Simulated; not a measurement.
Values are calculated unless marked as measured or tabulated.
Ra4+, 84 electrons, occupied as [Hg] 6p4.

Code: a radial shooting solver on a logarithmic mesh with Libxc functionals. Model: Dirac Kohn-Sham, PBE, spin-unpolarised, spherical densities, finite nucleus; open shells fill j = l - 1/2 first; Fermi nuclear charge, rms radius 5.7211 fm.

Energy parts (eV):
| part | energy |
|---|---|
| total | -681248.22 |
| kinetic | 815162.23 |
| electron-nucleus | -1738430.11 |
| Hartree | 254003.24 |
| exchange-correlation | -11983.58 |

Orbitals (lengths in bohr, moments of r in powers of bohr; <r^-3> diverges for s and p1/2; r(max) is where P^2 peaks; r(90%) holds 90 % of the orbital's charge):
1s1/2: occ. 2; eigenvalue (eV) -103937.5; r(max) 0.008784; r(90%) 0.0269; <r> 0.01457; small-component weight 1.15e-01
2s1/2: occ. 2; eigenvalue (eV) -19113.75; r(max) 0.05190; r(90%) 0.0953; <r> 0.06046; small-component weight 2.68e-02
2p1/2: occ. 2; eigenvalue (eV) -18418.93; r(max) 0.03743; r(90%) 0.0829; <r> 0.04921; small-component weight 2.70e-02
2p3/2: occ. 4; eigenvalue (eV) -15343.95; r(max) 0.04586; <r^-3> 30080; r(90%) 0.0957; <r> 0.05890; small-component weight 2.32e-02
3s1/2: occ. 2; eigenvalue (eV) -4768.309; r(max) 0.1462; r(90%) 0.232; <r> 0.1572; small-component weight 9.14e-03
3p1/2: occ. 2; eigenvalue (eV) -4449.760; r(max) 0.1357; r(90%) 0.224; <r> 0.1480; small-component weight 9.10e-03
3p3/2: occ. 4; eigenvalue (eV) -3749.827; r(max) 0.1525; <r^-3> 7319; r(90%) 0.248; <r> 0.1655; small-component weight 8.00e-03
3d3/2: occ. 4; eigenvalue (eV) -3231.951; r(max) 0.1177; <r^-3> 1296; r(90%) 0.223; <r> 0.1431; small-component weight 7.89e-03
3d5/2: occ. 6; eigenvalue (eV) -3086.780; r(max) 0.1222; <r^-3> 1022; r(90%) 0.229; <r> 0.1484; small-component weight 7.60e-03
4s1/2: occ. 2; eigenvalue (eV) -1197.474; r(max) 0.3265; r(90%) 0.493; <r> 0.3438; small-component weight 3.25e-03
4p1/2: occ. 2; eigenvalue (eV) -1055.390; r(max) 0.3229; r(90%) 0.497; <r> 0.3429; small-component weight 3.16e-03
4p3/2: occ. 4; eigenvalue (eV) -877.1996; r(max) 0.3561; <r^-3> 1879; r(90%) 0.547; <r> 0.3785; small-component weight 2.73e-03
4d3/2: occ. 4; eigenvalue (eV) -647.1507; r(max) 0.3450; <r^-3> 308.3; r(90%) 0.561; <r> 0.3778; small-component weight 2.52e-03
4d5/2: occ. 6; eigenvalue (eV) -614.0412; r(max) 0.3547; <r^-3> 237.0; r(90%) 0.576; <r> 0.3888; small-component weight 2.42e-03
4f5/2: occ. 6; eigenvalue (eV) -312.9462; r(max) 0.3059; <r^-3> 56.32; r(90%) 0.602; <r> 0.3849; small-component weight 2.07e-03
4f7/2: occ. 8; eigenvalue (eV) -304.7126; r(max) 0.3103; <r^-3> 52.99; r(90%) 0.610; <r> 0.3906; small-component weight 2.03e-03
5s1/2: occ. 2; eigenvalue (eV) -277.8798; r(max) 0.6899; r(90%) 1.04; <r> 0.7323; small-component weight 9.83e-04
5p1/2: occ. 2; eigenvalue (eV) -224.9448; r(max) 0.7141; r(90%) 1.10; <r> 0.7677; small-component weight 8.94e-04
5p3/2: occ. 4; eigenvalue (eV) -185.8051; r(max) 0.7865; <r^-3> 410.3; r(90%) 1.21; <r> 0.8484; small-component weight 7.54e-04
5d3/2: occ. 4; eigenvalue (eV) -108.6679; r(max) 0.8669; <r^-3> 53.05; r(90%) 1.43; <r> 0.9748; small-component weight 5.71e-04
5d5/2: occ. 6; eigenvalue (eV) -103.0733; r(max) 0.8919; <r^-3> 40.22; r(90%) 1.47; <r> 1.005; small-component weight 5.40e-04
6s1/2: occ. 2; eigenvalue (eV) -69.3868; r(max) 1.503; r(90%) 2.30; <r> 1.627; small-component weight 2.34e-04
6p1/2: occ. 2; eigenvalue (eV) -54.4779; r(max) 1.648; r(90%) 2.57; <r> 1.808; small-component weight 1.89e-04
6p3/2: occ. 2; eigenvalue (eV) -47.7911; r(max) 1.825; <r^-3> 69.93; r(90%) 2.84; <r> 1.997; small-component weight 1.58e-04

The highest occupied level is 6p3/2 at -47.791 eV. The density falls to 0.001 e/bohr^3 at r = 3.54 bohr. Summed over all electrons, <r^2> = 44.95 bohr^2, which gives a Langevin (diamagnetic) susceptibility term of -35.6 x 10^-6 cm^3/mol. The electron density at the nucleus is 4.434e+06 e/bohr^3. For comparison, the ionisation energy in NIST's Atomic Spectra Database is 53 eV (theoretical). In exact Kohn-Sham theory the highest level is minus the ionisation energy, but local and semilocal functionals leave it too shallow, through self-interaction and a potential that decays too fast; potentials with the right tail come closer.

Beside tabulated values, note that spin-unpolarised runs miss the spin-polarisation part of the exchange energy of open shells.

The calculation behind this needed 0.18 s (wall time) on one thread (processor not recorded).
